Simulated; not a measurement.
Zn IV, configuration [Ar] 3d8.5 4p0.5 (fractional occupations, a model configuration).

All-electron calculation, scalar-relativistic Kohn-Sham, RPBE, spin-unpolarised, spherical densities, point nucleus. Program: a radial shooting solver on a logarithmic mesh with Libxc functionals.

Energy parts (eV):
part                       energy
total                  -48796.739
kinetic                 49577.575
electron-nucleus      -116325.602
Hartree                 19865.549
exchange-correlation    -1914.261

Orbitals (lengths in bohr, moments of r in powers of bohr; <r^-3> diverges for s and p1/2; r(max) is where P^2 peaks; r(90%) holds 90 % of the orbital's charge):
| orbital | occ. | eigenvalue (eV) | <r^-3> | r(90%) | <r^2> | r(max) |
|---|---|---|---|---|---|---|
| 1s | 2 | -9574.847 | - | 0.0899 | 0.003404 | 0.03290 |
| 2s | 2 | -1207.122 | - | 0.350 | 0.06033 | 0.1892 |
| 2p | 6 | -1052.466 | 794.3 | 0.324 | 0.04820 | 0.1521 |
| 3s | 2 | -176.4029 | - | 1.01 | 0.5252 | 0.5865 |
| 3p | 6 | -130.1875 | 105.3 | 1.08 | 0.5797 | 0.5898 |
| 3d | 8.5 | -55.4134 | 10.80 | 1.35 | 0.8083 | 0.5556 |
| 4s | 0 | -37.1363 | - | 2.91 | 4.463 | 1.743 |
| 4p | 0.5 | -28.0464 | 9.793 | 3.42 | 6.076 | 2.011 |
| 4d | 0 | -16.3870 | 0.7778 | 4.82 | 12.16 | 2.924 |

The highest occupied level is 4p at -28.046 eV. The configuration is held as typed, so some empty levels lie below it. Summed over all electrons, <r^2> = 14.85 bohr^2, which gives a Langevin (diamagnetic) susceptibility term of -11.8 x 10^-6 cm^3/mol.

The run behind this took 0.14 s on one thread (processor not recorded).
